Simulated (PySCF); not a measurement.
Does the structure fit the spectrum?

A compound C4H10FNSi gives the data below (simulated from a calculation) and was assigned the structure `F[C@H]1C[C@@H](N[SiH3])C1`.

$^{13}$C{$^{1}$H} NMR (computed): δ 22.8 (CH2), 22.4 (CH2), 22.3 (CH), 21.0 (CH2).

$^{1}$H NMR (500 MHz, computed): δ 5.31 (m, 1H), 2.57 (m, 1H), 2.36 (m, 1H), 2.35 (m, 1H), 2.05 (m, 1H), 2.05 (m, 1H), 2.04 (m, 1H), 1.81 (m, 1H), 0.51 (br s, 2H).

PySCF calculation with geometry: GFN2-xTB and σ from GIAO-PBE0/pcSseg-1; fast rotation and ring inversion assumed for equivalent nuclei, non-relativistic Hamiltonian, gas phase, one computed conformer.

Referencing at the same level of theory: TMS for $^{1}$H, $^{13}$C.

(1) Compare with the shifts computed for the proposed structure, pairing carbons in order of shift.

(2) Which isomer fits?

## Answers

(1) Mapped SMILES: `[F:1][C@H:2]1[CH2:3][C@@H:4]([NH:5][SiH3:6])[CH2:7]1`. Each H is labelled by its parent atom.

| atom | computed for proposal | given list | difference |
| --- | --- | --- | --- |
| C2 | 83.0 | 22.8 | +60.2 |
| C4 | 41.6 | 22.4 | +19.2 |
| C3 | 40.9 | 22.3 | +18.6 |
| C7 | 40.9 | 21.0 | +19.9 |

The rms difference is 34.4 ppm and the largest +60.2 ppm at C2 (sp3 CH bonded to F). The proposal also would give 3 carbon signals, not 4. The carbon types in order of shift don't match either: CH, CH, CH2, CH2 for the proposal against CH2, CH2, CH, CH2 in the data. The proposal doesn't fit.

(2) `[Si@H](N)(F)C1CCC1`.

1. Carbon types of the structure: 1 × CH, 3 × CH2, leaving 3 H on heteroatoms.
2. δC 22.8, 22.4, 21.0: sp3 CH2 in a ring; a saturated carbon with 2 carbon neighbours and no heteroatom attached.
3. δH 5.31: hydrogen on a silicon bonded to C, F, N.
4. δH 2.04: hydrogen on an sp3 CH bonded to Si.
5. δH 0.51: hydrogen on a nitrogen bonded to Si; labile proton, position sensitive to the medium.

Other isomers checked: F[C@@H]([SiH3])[C@@H]1CCN1 (rms 42.3 ppm).

This is the structure that produced the data.

The OH or NH signal is concentration- and solvent-dependent in practice; the value given is the gas-phase one. Splittings by $^{19}$F in the carbon and heteronuclear signals aren't shown, as no couplings were computed. Shifts are as computed. Against solution values, carbons near 30 ppm lie about +3 ppm off and those near 130 ppm about +5 ppm. Of 1211 compounds with measured shifts, 218 miss one by over three times the rms of a fit or turn the order of signals round; such compounds aren't used in these exercises. No couplings were computed; multiplicities are counted from neighbouring protons, with m where these are inequivalent, close in shift, in a saturated or five-membered ring or joined by F or P, and br s for small geminal =CH2 splittings.

Cost: 3 timed runs behind this (PBE0/pcSseg-1 NMR shielding; inputs of 17 atoms) took 22 to 93 s of wall time each, on one thread of various Arm Neoverse and Intel Xeon processors. The hosts were shared with other jobs, which can slow a run.
